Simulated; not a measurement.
Results of a calculation; reference values are marked as such.
All-electron atom: U2+ in [Rn] 5f3 7d1 (not the ground configuration). Level of theory: Dirac Kohn-Sham, PBE, spin-unpolarised, spherical densities, finite nucleus; open shells fill j = l - 1/2 first; Fermi nuclear charge, rms radius 5.8571 fm (a radial shooting solver on a logarithmic mesh with Libxc functionals).

Normalised radial functions P(r) = r R(r) (large component), r in bohr:

| r | 5d5/2 | 5f7/2 | 7d3/2 |
|---|---|---|---|
| 0.001489 | 0.0000 | 0.0000 | 0.0000 |
| 0.002445 | 0.0002 | 0.0000 | 0.0001 |
| 0.004015 | 0.0008 | 0.0000 | 0.0002 |
| 0.006646 | 0.0031 | 0.0000 | 0.0007 |
| 0.01091 | 0.0115 | 0.0001 | 0.0023 |
| 0.01792 | 0.0398 | 0.0008 | 0.0070 |
| 0.02967 | 0.1227 | 0.0048 | 0.0197 |
| 0.04871 | 0.2957 | 0.0229 | 0.0444 |
| 0.08 | 0.4739 | 0.0888 | 0.0662 |
| 0.1324 | 0.2489 | 0.2520 | 0.0271 |
| 0.2175 | -0.5018 | 0.4211 | -0.0762 |
| 0.3571 | -0.4539 | 0.2421 | -0.0456 |
| 0.5911 | 0.8574 | -0.4096 | 0.1313 |
| 0.9707 | 1.1188 | -0.8651 | 0.0354 |
| 1.594 | 0.3579 | -0.7174 | -0.2385 |
| 2.639 | 0.0273 | -0.3204 | -0.1329 |
| 4.333 | 0.0003 | -0.0695 | 0.3396 |
| 7.115 | 0.0000 | -0.0050 | 0.4279 |
| 11.78 | 0.0000 | 0.0000 | 0.0731 |
| 19.34 | 0.0000 | 0.0000 | 0.0011 |

5d5/2: eigenvalue -112.48 eV, 2 radial nodes at r = 0.159, 0.433 bohr, <r> = 0.897 bohr, 90 % of the charge inside 1.31 bohr. 5f7/2 (empty): eigenvalue -19.985 eV, 1 radial node at r = 0.442 bohr, <r> = 1.45 bohr, 90 % of the charge inside 2.33 bohr. 7d3/2: eigenvalue -7.509 eV, 4 radial nodes at r = 0.152, 0.406, 1.03, 3.07 bohr, <r> = 6.14 bohr, 90 % of the charge inside 8.58 bohr.

The run behind this took 0.28 s on one thread of Arm Neoverse N1. The host was shared with other jobs, which can slow a run.
